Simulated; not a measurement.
`[NH2][GaH][SiH2]C=O` and `O=C[SiH2][SiH2]F` differ in one atom or group.

PBE0-D4/def2-TZVP geometries, multiplicity 1. Each molecule was computed in one conformer, which needn't be the lowest.

Scalar relativity is left out up to krypton.

```tsv
property	`[NH2][GaH][SiH2]C=O`
HOMO energy (PBE0/def2-TZVPP) / eV	-6.86
HOMO energy (B3LYP/def2-TZVPP) / eV	-6.65
LUMO energy (PBE/def2-TZVPP) / eV	-2.81
size of the dipole moment (ωB97M-V/def2-TZVPP) / D	3.32
size of the dipole moment (B3LYP/def2-TZVPP) / D	3.38
LUMO energy (ωB97M-V/def2-TZVPP) / eV	0.00
```

Problem. What does the change do to each property? (An estimate is asked.)

Solution. Computed: 
```csv
property,`O=C[SiH2][SiH2]F`,shift
HOMO energy (PBE0/def2-TZVPP) / eV,-7.32,-0.46
HOMO energy (B3LYP/def2-TZVPP) / eV,-7.11,-0.46
LUMO energy (PBE/def2-TZVPP) / eV,-3.01,-0.20
size of the dipole moment (ωB97M-V/def2-TZVPP) / D,1.88,-1.44
size of the dipole moment (B3LYP/def2-TZVPP) / D,1.86,-1.52
LUMO energy (ωB97M-V/def2-TZVPP) / eV,0.45,0.45
```

Dipoles are sizes alone; their direction can turn.

B3LYP here is the variant with VWN-RPA as its local correlation; programs differ in this.

Positive LUMOs are unbound, so they and the gaps depend on the basis.

Wall times of runs on species here (10 to 11 atoms): PBE0-D4/def2-TZVPP single point (2 runs), 2.8 to 3.8 s each; wB97M-V/def2-TZVPP single point (2 runs), 11 to 16 s each; PBE0-D4/def2-TZVP relaxation (2 runs), 33 s to 2.9 min each. They ran on 4 threads of Arm Neoverse V1 or Arm Neoverse V2. The hosts were shared with other jobs. The program was a development build.
